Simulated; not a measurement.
Polarisability of neutral astatine, [Hg] 6p5, at imaginary frequency. All-electron calculation, non-relativistic Kohn-Sham, LB94 model potential, spin-polarised, spherical densities, point nucleus; open shells are filled with parallel spins first (spin-orbit coupling, left out, can overturn this in heavy ions); relativity is left out, which matters for an element this heavy. Program: a radial shooting solver on a logarithmic mesh with Libxc functionals. Response by self-consistent Sternheimer equations with the Hartree and adiabatic LDA kernel.

w (hartree)  alpha1(iw) (bohr^3)
0.00266                    38.55
0.0143                     38.50
0.0360                     38.21
0.0697                     37.28
0.118                      35.16
0.186                      31.30
0.280                      25.69
0.413                      19.15
0.605                      12.98
0.892                      8.094
1.35                       4.733
2.12                       2.592
3.59                       1.250
6.94                      0.4604
17.5                      0.1075

Static values: alpha1 = 38.56 bohr^3 (5.714 angstrom^3; uncoupled 64.91). C6 = 474.8, triple-dipole C9 = 13040 atomic units. One-pole (London) frequency 4 C6 / (3 alpha1^2) = 0.426 hartree, against 0.404 for minus the highest occupied eigenvalue. Recommended static value: 42 bohr^3 (Schwerdtfeger and Nagle, 2023 table).

Timing: the run behind this took 2.3 s on one thread (processor not recorded).
